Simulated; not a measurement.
Results of a calculation; reference values are marked as such.
Species: Si V. Configuration: [Ne].

Code: a radial shooting solver on a logarithmic mesh with Libxc functionals. Model: non-relativistic Kohn-Sham, LDA (Slater exchange, Perdew-Wang correlation), spin-polarised, spherical densities, point nucleus.

Energy parts (eV):
part                      energy
total                  -7739.134
kinetic                 7722.456
electron-nucleus      -17931.305
Hartree                 2969.581
exchange-correlation    -499.866

Orbitals (lengths in bohr, moments of r in powers of bohr):
1s: occ. 2; eigenvalue (eV) -1828.760; <r^2> 0.01687
2s: occ. 2; eigenvalue (eV) -190.8942; <r^2> 0.3849
2p: occ. 6; eigenvalue (eV) -148.5513; <r^2> 0.3552
3s: occ. 0; eigenvalue (eV) -49.5320; <r^2> 3.430
3p: occ. 0; eigenvalue (eV) -40.2780; <r^2> 4.080

The highest occupied level is 2p at -148.55 eV. For comparison, the ionisation energy in NIST's Atomic Spectra Database is 166.77 eV (measured). In exact Kohn-Sham theory the highest level is minus the ionisation energy, but local and semilocal functionals leave it too shallow, through self-interaction and a potential that decays too fast; potentials with the right tail come closer.

Cost: the run behind this took 0.09 s on one thread (processor not recorded).
